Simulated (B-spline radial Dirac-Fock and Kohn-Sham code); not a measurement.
## Neutral mendelevium: differential elastic cross section for positrons at 87 keV

The computed values come from a radial B-spline solver: relativistic (Dirac) partial waves in the static field of the Dirac-Fock atom, without polarisation or absorption potentials.

| θ (°) | dσ/dΩ (a₀²/sr) | Sherman function |
| --- | --- | --- |
| 0 | 971 | 0.000 |
| 0.5 | 509 | 0.000 |
| 1 | 213 | 0.000 |
| 2 | 55.5 | 0.000 |
| 4 | 7.72 | 0.000 |
| 8 | 0.852 | 0.001 |
| 12 | 0.221 | 0.001 |
| 16 | 0.0844 | 0.002 |
| 24 | 0.0202 | 0.003 |
| 32 | 0.00716 | 0.005 |
| 45 | 0.00210 | 0.008 |
| 60 | 0.000745 | 0.011 |
| 75 | 0.000342 | 0.013 |
| 90 | 0.000188 | 0.015 |
| 105 | 0.000118 | 0.015 |
| 120 | 8.27e-05 | 0.014 |
| 135 | 6.35e-05 | 0.011 |
| 150 | 5.30e-05 | 0.008 |
| 165 | 4.76e-05 | 0.004 |
| 180 | 4.60e-05 | 0.000 |

The total elastic cross section is 1.11 a₀², the first transport cross section 0.00606 a₀² and the second, weighted with (3/2) sin²θ, 0.0148 a₀². The mean deflection is ⟨1 − cos θ⟩ = 0.00544, and 0.053 % of the collisions scatter beyond 90°.
